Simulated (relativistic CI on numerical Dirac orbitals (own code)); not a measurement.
# Radial parameters of Cn⁶⁴⁺

Computed by Dirac-Coulomb-Breit CI, KLI orbitals optimised for each configuration, model QED (radiative potential, 1s self-energy scaled to tabulated hydrogen-like ionisation energies up to Z = 110 and extrapolated), unscaled Slater integrals (own radial code, finite nucleus).

Slater integrals F^k, G^k are unscaled and averaged over j, outside the closed core [Ar] 3d10; ζ comes from projecting the Hamiltonian with its Breit term on Σ l·s of the shell.

- 4s2 4p6 4d10 4f2: F^2(4f,4f) = 482750, F^4(4f,4f) = 317840, F^6(4f,4f) = 233510, ζ(4f) = 105520 cm⁻¹; <r>(4f) = 0.2223, <r^2>(4f) = 0.05584 (bohr units).
- 4s2 4p6 4d9 4f3: ζ(4d) = 470510, F^2(4f,4f) = 482170, F^4(4f,4f) = 317430, F^6(4f,4f) = 233200, F^2(4d,4f) = 413970, F^4(4d,4f) = 267800, G^1(4d,4f) = 400320, G^3(4d,4f) = 282750, G^5(4d,4f) = 209800, ζ(4f) = 104980 cm⁻¹; <r>(4d) = 0.2426, <r^2>(4d) = 0.06754, <r>(4f) = 0.2225, <r^2>(4f) = 0.05596 (bohr units).
- 4s2 4p5 4d10 4f3: ζ(4p) = 4.5862e+06, F^2(4f,4f) = 482200, F^4(4f,4f) = 317450, F^6(4f,4f) = 233210, F^2(4p,4f) = 424510, G^2(4p,4f) = 327650, G^4(4p,4f) = 242440, ζ(4f) = 104750 cm⁻¹; <r>(4p) = 0.2375, <r^2>(4p) = 0.06449, <r>(4f) = 0.2225, <r^2>(4f) = 0.05595 (bohr units).

Averages of the first 10 configurations, taken without configuration mixing, which lowers the lowest level and can move excited configurations by several eV; other configurations of the list can lie among them:

| Configuration | Parity | States | Average energy above the lowest level (eV) |
| --- | --- | --- | --- |
| 4s2 4p6 4d10 4f2 | even | 91 | 58.1 |
| 4s2 4p6 4d9 4f3 | odd | 3640 | 552.9 |
| 4s2 4p5 4d10 4f3 | even | 2184 | 1290.6 |
| 4s2 4p6 4d10 4f 5s | odd | 28 | 817.0 |
| 4s2 4p6 4d10 4f 5p | even | 84 | 1167.4 |
| 4s2 4p6 4d10 5s2 | even | 1 | 1596.3 |
| 4s 4p6 4d10 4f3 | odd | 728 | 2101.0 |
| 4s2 4p6 4d9 4f2 5s | even | 1820 | 1306.2 |
| 4s2 4p6 4d10 5s 5p | odd | 12 | 1941.8 |
| 4s2 4p6 4d10 4f 5d | odd | 140 | 1491.5 |

Timing: the calculation behind this took 2.6 s of wall time on one thread (processor not recorded).
